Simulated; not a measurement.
Reactions of `[SiH3][SiH2]OBCl`.

Calculated with an electronic-structure code (gas phase, PBE0-D4/def2-TZVP geometries, no zero-point term in ΔE). CCSD(T)/CBS is the MP2 limit (def2-TZVPP, def2-QZVPP) plus CCSD(T) − MP2 in def2-TZVPP, frozen cores. This one scheme is used for every species. Functionals use def2-TZVPP. B3LYP here is the variant with VWN-RPA as its local correlation; programs differ in this. For Ga, Ge, Se outer-core shells are correlated without core-valence functions, which leaves a few kJ/mol of doubt a bond. Scalar relativity is left out up to krypton. One conformer a species, not always the lowest. Close contacts that the SMILES don't draw, and that count in the energies: O···B 1.68 Å in `BCO`; B···O 1.69 Å in `OCBBCl`.

| reaction | B3LYP-D4 (kcal/mol) | ωB97X-V (kcal/mol) | CCSD(T)/CBS(def2) (kcal/mol) |
| --- | --- | --- | --- |
| `[SiH3][SiH2]OBCl` + `[CH3][Ga]([CH3])[OH]` → `[CH3][Ga]([CH3])[O][SiH3]` + `[SiH3]OBCl` | -26.9 | -26.2 | -27.0 |
| `[SiH3][SiH2]OBCl` + `CSS` → `CSS[SiH3]` + `[SiH3]OBCl` | -15.0 | -14.5 | -16.0 |
| `[SiH3][SiH2]OBCl` + `[NH2][AlH][OH]` → `[NH2][AlH][O][SiH2][SiH3]` + `OBCl` | -7.5 | -7.1 | -6.9 |
| `[SiH3][SiH2]OBCl` + `N=C=O` → `O=C=NBCl` + `O[SiH2][SiH3]` | 8.1 | 8.7 | 8.6 |
| `[SiH3][SiH2]OBCl` + `BN[SiH2]F` → `BN([SiH3])[SiH2]F` + `[SiH3]OBCl` | -10.1 | -10.0 | -11.4 |
| `[SiH3][SiH2]OBCl` + `OBF` → `FBO[SiH2][SiH3]` + `OBCl` | -1.1 | -1.2 | -1.0 |
| `[SiH3][SiH2]OBCl` + `C[SeH]` → `C[Se]BCl` + `O[SiH2][SiH3]` | 15.9 | 15.7 | 13.8 |
| `[SiH3][SiH2]OBCl` + `NCF` → `FCN[SiH2][SiH3]` + `OBCl` | 9.5 | 9.2 | 9.4 |
| `[SiH3][SiH2]OBCl` + `BCO` → `OCBBCl` + `O[SiH2][SiH3]` | 38.0 | 37.1 | 37.1 |
| `[SiH3][SiH2]OBCl` + `[NH2][GeH3]` → `[SiH3][SiH2][NH][GeH3]` + `OBCl` | 6.0 | 5.8 | 5.6 |

Largest T1 diagnostic: 0.018, for `N=C=O`.

Wall times of runs on species here (4 to 14 atoms): PBE0-D4/def2-TZVPP single point (24 runs), 0.95 to 4.8 s each on 2 to 4 threads, plus one NVIDIA H100 GPU for one of the runs; PBE0-D4/def2-TZVP vibrational analysis (18 runs), 16 s to 3.2 min each on 2 to 4 threads, plus one NVIDIA H100 GPU for one of the runs. They ran on various AMD EPYC, Arm Neoverse and Intel Xeon processors (where recorded). Some hosts and some GPUs were shared with other jobs. The program was a development build.
